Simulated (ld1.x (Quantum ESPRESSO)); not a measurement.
# praseodymium (Pr): variants of one TM semilocal potential

Base potential:

praseodymium, norm-conserving Troullier–Martins (semilocal form), made with ld1.x (Quantum ESPRESSO) 7.5 (PBE, scalar-relativistic). Core [Kr], reference 4d10 4f3 5s2 5p6 5d0.5 6s1.5 6p0. Waves: 5s (bound): rc 2.05 bohr; 5p (bound): rc 1.65 bohr; 4d (bound): rc 1.10 bohr; 4f (bound): rc 1.65 bohr. Local part: the f channel. Core correction: Bessel-smoothed model core inside 0.60 bohr.

Occupied shells without a wave of their own: 5d, 6s. They enter only through the test configuration that unscreens the potential, and ld1.x also counts them in the model core charge.

All-electron outer shells of the reference configuration (PBE, scalar-relativistic, ld1.x):

```csv
shell,level (eV),outermost node (bohr),outermost maximum (bohr)
4s,-287.92,0.32,0.58
4p,-214.66,0.32,0.60
4d,-109.92,0.30,0.64
5s,-38.37,0.74,1.35
5p,-20.86,0.79,1.54
6s,-3.23,1.82,3.90
5d,-1.66,0.91,2.30
6p,-1.12,2.19,5.26
4f,-0.66,–,0.69
```

Cutoffs, loose and tight: the cutoffs (Ry, on a coarse ladder) from which the occupation-weighted sum of valence levels, in a spherical-Bessel basis at the reference potential, stays within 10 and 1 mRy of its value at 400 Ry. They do not see the model core or the augmentation charge, which bear on the density cutoff. Test errors are all-electron minus pseudo excitation energies from the reference, over the configurations 4d10 4f3 5s2 5p6 5d0 6s2 6p0; 4d10 4f3 5s2 5p6 5d0 6s1 6p0; 4d10 4f3 5s2 5p6 5d0 6s0 6p0; 4d10 4f3 5s2 5p6 5d0 6s0 6p2; 4d10 4f1 5s2 5p6 5d0 6s0 6p0; 4d10 4f3 5s2 5p6 5d1 6s1 6p0; 4d10 4f3 5s2 5p6 5d1 6s0 6p0. A dash means not determined; rows that change the core or the reference have their own tests. The largest error is taken over the tests solved by every variant that gives reliable tests at all: 4d10 4f1 5s2 5p6 5d0 6s0 6p0; 4d10 4f3 5s2 5p6 5d0 6s0 6p0; 4d10 4f3 5s2 5p6 5d0 6s1 6p0; 4d10 4f3 5s2 5p6 5d0 6s2 6p0; 4d10 4f3 5s2 5p6 5d1 6s0 6p0.

With those shells counted twice in exchange and correlation these files are broken, and their errors move erratically; no question is asked of them.

In the semilocal form every listed channel keeps its own potential, so the choice of the local channel does not act on these tests. It acts once the file is put into the separable form.

A semilocal file is local in each channel, so a ghost entry of none says nothing of the separable form that plane-wave codes build from it.

| change | outcome | cutoff, loose | cutoff, tight | bound ghosts | largest test error (meV) |
| --- | --- | --- | --- | --- | --- |
| base | generated, misses its reference levels by 0.26 eV | 180 Ry | 300 Ry | none | -1628 |
| reference 4d10 4f2 5s2 5p6 5d1 6s2 6p0 | generated, misses its reference levels by 0.38 eV | 180 Ry | 300 Ry | none | -1567 over the solved tests; 3 of 7 tests not solved or not reliable |
| functional LDA (PZ) | generated, misses its reference levels by 0.27 eV | 180 Ry | 300 Ry | none | -1932 |
| core correction Bessel-smoothed model core inside 1.36 bohr | generated, misses its reference levels by 0.26 eV | 180 Ry | 300 Ry | none | -1593 |
| wave 5p (bound): rc 1.65 bohr becomes 5p (bound): rc 2.16 bohr | generated, misses its reference levels by 0.26 eV | 180 Ry | 300 Ry | none | -1248 |
| wave 4d (bound): rc 1.10 bohr becomes 4d (bound): rc 1.42 bohr | generated, misses its reference levels by 0.34 eV | 140 Ry | 230 Ry | none | -894 |
| wave 4f (bound): rc 1.65 bohr becomes 4f (bound): rc 2.14 bohr | generated, misses its reference levels by 0.26 eV | 160 Ry | 300 Ry | none | -1189 |
| wave 5s (bound): rc 2.05 bohr becomes 5s (bound): rc 2.52 bohr | generated, misses its reference levels by 0.98 eV | 180 Ry | 300 Ry | none | -6356 |
| core [Kr] 4d10, valence charge 13; reference 4f3 5s2 5p6 5d0 6s0.5 6p0; waves now 5s (bound): rc 2.15 bohr; 5p (bound): rc 2.50 bohr; 5d (bound): rc 2.75 bohr; 4f (bound): rc 1.30 bohr; core correction a·sin(br)/r model core inside 1.05 bohr | generated, misses its reference levels by 0.66 eV | 180 Ry | 230 Ry | none | +838 |
| type PAW, which also changes the form from semilocal to separable; waves now 5s (bound): rcut 1.95, rcutus 2.05 bohr; 6s (bound): rcut 1.95, rcutus 2.05 bohr; 5p (bound): rc 1.65 bohr; 6p (bound): rc 1.65 bohr; 4d (bound): rcut 1.00, rcutus 1.10 bohr; 5d (bound): rcut 1.00, rcutus 1.10 bohr; 4f (bound): rcut 1.45, rcutus 1.65 bohr; 4f channel at 2.15 Ry: rcut 1.45, rcutus 1.65 bohr; local potential all-electron potential smoothed inside 1.85 bohr (lloc = -2); augmentation BG, radius 0.90 bohr | failed: invmat: error in DGETRF | – | – | – | – |

Time and hardware: 10 timed runs behind this (1 unconverged or failed) lasted 0.21 to 6.1 s of wall time each (median 3.7 s), on one thread (processor not recorded).
